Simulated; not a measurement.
Reactions of H₃NSi (`N[SiH]`).

Isolated molecules relaxed with PBE0-D4/def2-TZVP; ΔE leaves out vibrations. CCSD(T)/CBS is the MP2 limit (def2-TZVPP, def2-QZVPP) plus CCSD(T) − MP2 in def2-TZVPP, frozen cores. Small cases extrapolate CCSD(T) itself. No spin–orbit coupling; open shells (•) take unrestricted orbitals. Spin–orbit coupling would lower the free atoms: a little for Si. Bonds to Br are less sure, by a few kJ/mol each and by 10 to 20 or more in all where they break to atoms, as the def2 sets lack core-valence functions. Scalar relativity is left out up to krypton. One conformer a species, not always the lowest.

(1) Order these by ΔE at CCSD(T)/CBS, lowest first. (Best estimate.)
A. `N[SiH]` + `[SiH3]N[SiH3]` → `[SiH]N([SiH3])[SiH3]` + NH₃
B. `N[SiH]` + H₂ → `[SiH2]` + NH₃
C. `N[SiH]` + `O[SiH3]` → `[SiH]O[SiH3]` + NH₃
D. `N[SiH]` + H₂O → `O[SiH]` + NH₃
E. `N[SiH]` → 3 H• + N• + Si•
F. `N[SiH]` + `C[CH](C)[Al]([CH3])[Br]` → `CC(C)[SiH]` + `[CH3][Al]([NH2])[Br]`
G. `N[SiH]` + `C#CSC` → `CS[Si]N` + `C#C`

Largest T1 diagnostic: 0.016, for `O[SiH]`.

Extrapolated directly: `N[SiH]` → 3 H• + N• + Si•; `N[SiH]` + `[SiH3]N[SiH3]` → `[SiH]N([SiH3])[SiH3]` + NH₃; `N[SiH]` + H₂O → `O[SiH]` + NH₃; `N[SiH]` + H₂ → `[SiH2]` + NH₃.

Answers

(1) G (-135.8 kJ/mol), C (-23.6 kJ/mol), D (-11.6 kJ/mol), A (+1.2 kJ/mol), F (+20.6 kJ/mol), B (+105.6 kJ/mol), E (+1538.4 kJ/mol).

Wall times of runs on species here: PBE0-D4/def2-TZVP vibrational analysis (16 runs), 0.15 s to 3.9 min each. They ran on 2 to 4 threads of various AMD EPYC and Arm Neoverse processors (where recorded), plus one NVIDIA H100 GPU for 2 of the runs. Some shared hosts and GPUs; development build.
